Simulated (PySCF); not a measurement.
Cartesian coordinates in Å; atom numbers follow the order of the lines, from 1:
```xyz
12

B    -1.2537   -0.7078   -0.6715
C    -0.6864   -2.1413   -0.6155
Si    1.0161   -2.0844    0.1931
P     2.4109   -0.8210   -1.0471
Cl    1.7915   -4.0112    0.1959
H    -1.8884   -0.2554    0.2542
H    -1.0115    0.0132   -1.6133
H    -0.4942   -2.5891   -1.6044
H    -1.2617   -2.8333    0.0218
H     0.9132   -1.6598    1.6174
H     3.4523   -0.8657   -0.0701
H     1.8564    0.3965   -0.5374
```

Geometry: PBE0-D3(BJ)/def2-SVP; GIAO shifts from PySCF 2.14, gas phase, non-relativistic, averaged over equivalent atoms.

At PBE0/cc-pVDZ (117 basis functions, 12 s wall time on 1 thread of an Arm Neoverse V2, shared host):
```tsv
atoms	δ (ppm)
B1	80.8
C2	37.6
Si3	20.0
P4	-220.6
Cl5	1.0
H6/H7	7.69
H10	5.97
H9	2.97
H8	2.80
H11/H12	1.50
```

Shifts are taken against calculated references (same method and geometry level): BF3·OEt2 for $^{11}$B (σref 113.82); $^{13}$C (σref 196.75) and $^{29}$Si (σref 418.61) and $^{1}$H (σref 31.29) against TMS; H3PO4 for $^{31}$P (σref 389.39); $^{35}$Cl (σref 960.53) vs HCl.

Q: What do these become at B97-2/pcSseg-2?

A: 
```
  atoms  δ at B97-2/pcSseg-2  change
     B1                 82.0    +1.2
     C2                 37.7    +0.1
    Si3                 13.5    -6.5
     P4               -251.1   -30.5
    Cl5                 10.4    +9.4
  H6/H7                 7.20   -0.49
    H10                 5.88   -0.09
     H9                 2.82   -0.15
     H8                 2.59   -0.21
H11/H12                 1.78   +0.28
```

Scale: BF3·OEt2 for $^{11}$B (100.12 ppm); $^{13}$C (183.46 ppm), $^{29}$Si (347.59 ppm), $^{1}$H (31.36 ppm) vs TMS; $^{31}$P (303.21 ppm) against H3PO4; $^{35}$Cl (936.59 ppm) against HCl (reference shieldings calculated alike).

The largest change is at P4 (phosphorus bonded to Si, 2 H). Cost: 299 basis functions, 44 s wall time on 1 thread of an Arm Neoverse V1, shared host.

A carbon bonded to boron is broadened by the quadrupolar boron nucleus and is often missing from a measured spectrum. Experimental scales use liquid or dissolved standards, which lie at an offset from isolated H3PO4.
